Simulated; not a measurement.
Reactions of `[AsH2]C[TeH]`.

Isolated molecules relaxed with PBE0-D4/def2-TZVP; ΔE leaves out vibrations. CBS: MP2 limit from def2 TZ/QZ plus the TZ coupled-cluster correction, frozen cores. This one scheme is used for every species, atoms too. For atomizations the MP2-based limit and the directly extrapolated one differ by several kJ/mol either way, and by 10 to 25 for some Ge, Se and Sn compounds, so smaller differences from it don't rank the levels. DFT in def2-TZVPP. No spin–orbit coupling; open shells (•) take unrestricted orbitals. Spin–orbit coupling would lower the free atoms: a little for C; strongly for Te. def2 core potentials past Kr. For As, Ga, Ge, I, Te outer-core shells are correlated without core-valence functions, so the limit isn't a true one: a few kJ/mol of doubt a bond, and 10 to 20 or more in all where bonds break to atoms. Scalar relativity is left out up to krypton. Each species was taken in one conformer, which may not be the lowest.

```json
{"reaction": "`[AsH2]C[TeH]` + `F[SiH3]` → `F[SiH2]C[TeH]` + `[AsH3]`", "CCSD(T)/CBS(def2) (kJ/mol)": "-44"}
{"reaction": "`[AsH2]C[TeH]` + `C=NC[SiH2]C` → `C[SiH2]C[AsH2]` + `C=NC[TeH]`", "CCSD(T)/CBS(def2) (kJ/mol)": "-15"}
{"reaction": "`[AsH2]C[TeH]` + `C[SiH]([SiH3])I` → `C[SiH]([SiH3])[AsH2]` + `[TeH]CI`", "CCSD(T)/CBS(def2) (kJ/mol)": "?"}
{"reaction": "`[AsH2]C[TeH]` + `C=C[SiH2][GeH3]` → `C=C[SiH2][AsH2]` + `[GeH3][CH2][TeH]`", "CCSD(T)/CBS(def2) (kJ/mol)": "-37"}
{"reaction": "`[AsH2]C[TeH]` → As• + C• + 5 H• + Te•", "CCSD(T)/CBS(def2) (kJ/mol)": "2265"}
{"reaction": "`[AsH2]C[TeH]` + `C#[C][GaH2]` → `[GaH2][AsH2]` + `C#CC[TeH]`", "CCSD(T)/CBS(def2) (kJ/mol)": "-29"}
{"reaction": "`[AsH2]C[TeH]` + `C[CH2][Zn][CH3]` → `[CH3][Zn][TeH]` + `CCC[AsH2]`", "CCSD(T)/CBS(def2) (kJ/mol)": "?"}
{"reaction": "`[AsH2]C[TeH]` + `[OH][GeH3]` → `[GeH3][O]C[TeH]` + `[AsH3]`", "CCSD(T)/CBS(def2) (kJ/mol)": "62"}
{"reaction": "`[AsH2]C[TeH]` + `OC(O)[SiH3]` → `OC([SiH3])[TeH]` + `OC[AsH2]`", "CCSD(T)/CBS(def2) (kJ/mol)": "34"}
{"reaction": "`[AsH2]C[TeH]` + H₂O → `OC[AsH2]` + H₂Te", "CCSD(T)/CBS(def2) (kJ/mol)": "?"}
```

Question: Fill in the missing values. (Estimate.)

Answer: The calculation gave: `[AsH2]C[TeH]` + `C[SiH]([SiH3])I` → `C[SiH]([SiH3])[AsH2]` + `[TeH]CI`: +77.2 kJ/mol; `[AsH2]C[TeH]` + `C[CH2][Zn][CH3]` → `[CH3][Zn][TeH]` + `CCC[AsH2]`: -159.8 kJ/mol; `[AsH2]C[TeH]` + H₂O → `OC[AsH2]` + H₂Te: +73.2 kJ/mol.

Largest T1 diagnostic: 0.014, for `C#[C][GaH2]`.

Wall times of runs on species here (3 to 14 atoms): PBE0-D4/def2-TZVPP single point (26 runs), 0.2 to 11 s each on 2 to 4 threads; PBE0-D4/def2-TZVP relaxation (26 runs), 0.8 to 50 s each on 2 to 4 threads, plus one NVIDIA H100 GPU for one of the runs; PBE0-D4/def2-TZVP vibrational analysis (16 runs), 0.8 s to 2.8 min each on 2 to 4 threads, plus one NVIDIA H100 GPU for one of the runs; CCSD(T)/def2-TZVPP single point (24 runs), 0.3 s to 4.5 min each on 2 to 4 threads. They ran on various AMD EPYC, Arm Neoverse and Intel Xeon processors (where recorded). Some hosts and some GPUs were shared, and the program was a development build.
